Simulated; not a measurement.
## Reading a saddle point

A first-order saddle point of CH7NO2Si, closed shell, PBE0-D4/def2-TZVP, with one imaginary mode of 1124i cm⁻¹:

```
12
angstrom
Si -0.4182 0.5725 0.1541
C 0.9621 -1.0319 -0.2317
N -0.4471 0.9220 -1.4180
H 0.5079 -0.1778 -1.0879
O 0.3088 1.4724 1.3025
O -1.5876 -0.2321 0.9715
H 1.3697 -0.8458 0.7652
H 0.4024 -1.9642 -0.2422
H 1.8448 -1.1300 -0.8728
H -0.6967 1.7370 -1.9503
H -0.0059 1.3349 2.1990
H -2.2401 -0.6571 0.4108
```

Basis: def2-TZVPP and def2-QZVPP; cores frozen in the correlated methods. Extrapolation: Hartree–Fock as exp(−7.88 √X), correlation as X^−2.97.

(1) Which contacts change along the imaginary mode, and what lies on either side? (A judgement: the text doesn't fix the answer.)

(2) Which side is lower, and how far does the saddle lie above each? (To be estimated.)

No T1 diagnostic of these runs exceeds 0.014.

Answers

(1) Computed: The step is CH₇NO₂Si ([CH3][Si]([NH2])([OH])[OH]) → SiNH₃O₂ ([NH][Si]([OH])[OH]) + CH₄, with the molecules in contact on both sides. Shortening one way: C2–H4; lengthening the same way: Si1–C2, N3–H4.
| pair | one side (Å) | saddle (Å) | other side (Å) |
| --- | --- | --- | --- |
| C2–H4 | 2.96 | 1.29 | 1.09 |
| Si1–C2 | 1.85 | 2.15 | 3.38 |
| N3–H4 | 1.01 | 1.49 | 3.12 |

(2) By the calculation: The side with Si1–C2, N3–H4 short is lower by 215.2 kJ/mol; the saddle lies 326.9 kJ/mol above it and 111.7 kJ/mol above the other (CCSD(T) at an estimated basis limit (MP2 extrapolated from triple and quadruple zeta, plus CCSD(T) − MP2 in triple zeta); electronic energies).

Labels in which every atom is bracketed show which atoms are joined, not bond orders.

For scale, one of the runs: CCSD(T)/def2-TZVPP, 264 basis functions, launched by `dft run in.yaml --threads 8 --pin off --events-out ev --progress --plain --max-ram 19148MiB`. Time: 68 s of wall clock on 8 CPU threads of an Intel Xeon Platinum 8259CL; the host was shared. Peak host memory: 6.8 GiB.
